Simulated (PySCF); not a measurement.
Molecule: SMILES C[C@@]1(CF)C[C@]1(F)Br, C₅H₇BrF₂.

Geometry (Å), atoms numbered from 1 in this order:
```xyz
15

C    -1.417   -0.713   -0.077
C    -0.096    0.021   -0.004
C    -0.189    1.476   -0.412
F    -1.018    2.147    0.452
C     0.887   -0.353    1.089
C     1.153   -0.743   -0.324
F     1.037   -2.046   -0.666
Br    2.615    0.044   -1.312
H    -1.303   -1.749    0.231
H    -1.803   -0.693   -1.095
H    -2.136   -0.226    0.578
H    -0.625    1.579   -1.412
H     0.781    1.981   -0.373
H     0.612   -1.141    1.775
H     1.496    0.424    1.528
```

Frames of a GFN2-xTB Langevin trajectory at 200 K; GIAO PBE0/pcSseg-1 shieldings in PySCF 2.14.0 with density-fitted response routines, gas phase, non-relativistic; equivalent atoms averaged within each frame.

δ = σ(ref) − σ, references computed at the same level: TMS for ¹³C (186.93 ppm), ¹H (31.72 ppm); CFCl3 for ¹⁹F (170.95 ppm); ⁷⁹Br (2622.05 ppm) vs HBr. The references are static minima.

Problem. How do the shifts (ppm) fluctuate along the trajectory?

Solution. 
```
         time (fs)     C6    C3    C2    C5    C1      F7      F4  Br8   H12   H13
               250  112.2  99.1  38.2  32.7  10.5  -151.1  -251.3  620  5.33  5.13
               425  113.0  98.5  37.6  26.0  18.3  -139.7  -245.4  605  5.99  3.88
               625  100.9  89.5  31.9  32.8  15.4  -168.1  -262.2  597  5.13  4.81
               800  105.6  95.0  30.4  30.2  12.9  -154.2  -253.2  499  5.13  5.04
              1000  108.0  97.3  31.8  32.1  16.0  -153.2  -247.6  566  5.94  4.29
    mean of frames  107.9  95.9  34.0  30.8  14.6  -153.3  -251.9  577  5.50  4.63
standard deviation    4.9   3.9   3.6   2.9   3.0    10.1     6.5   48  0.43  0.53
```

5 frames give an uncertainty of the mean of about the standard deviation over 2.2 at best, since frames this close in time may not be independent; classical motion lacks zero-point vibration, and the reference would need the same averaging.

Run times: 5 timed runs behind this (PBE0/pcSseg-1 NMR shielding; inputs of 15 atoms) needed 54 to 67 s of wall time each (median 55 s), on one thread of Arm Neoverse N1. The hosts were shared with other jobs, which can slow a run.
